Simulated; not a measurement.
Values are calculated unless marked as measured or tabulated.
Exchange energies: the exact (Fock) value of the Kohn-Sham orbitals and density-functional approximations, as 100 (|E| - |E exact|)/|E exact|, negative where the magnitude is too small. Species: Pb54+ [Ar] 3d10; Pd [Kr] 4d10. Level of theory: non-relativistic Kohn-Sham, r2SCAN, spin-polarised, spherical densities, point nucleus; meta-GGA in the generalised Kohn-Sham scheme (a radial shooting solver on a logarithmic mesh with Libxc functionals). Every spin shell is full or empty, so the densities are truly spherical. Functionals are evaluated on that one density, not self-consistently.

\begin{tabular}{lrr}
functional & Pb54+ & Pd \\ \hline
exact (hartree) & -247.437 & -139.033 \\
LDA & -5.37 & -4.98 \\
revPBE & -0.52 & -0.23 \\
RPBE & -0.47 & -0.18 \\
PW91 & -0.34 & +0.04 \\
PW86 & -0.55 & -0.10 \\
OPTX & +1.13 & +1.19 \\
WC & -1.23 & -0.85 \\
B86b & -0.32 & +0.05 \\
G96 & +0.14 & +0.38 \\
TPSS & -0.57 & -0.20 \\
revTPSS & -1.18 & -0.86 \\
r2SCAN & -0.25 & -0.05 \\
MS2 & -0.88 & -0.52 \\
Tao-Mo & -1.10 & -0.74 \\
MVS & -0.09 & +0.11 \\
\end{tabular}

Time and hardware: of two timed runs behind this, the shorter took 0.19 s of wall time and the longer 0.29 s, on one thread (processor not recorded).
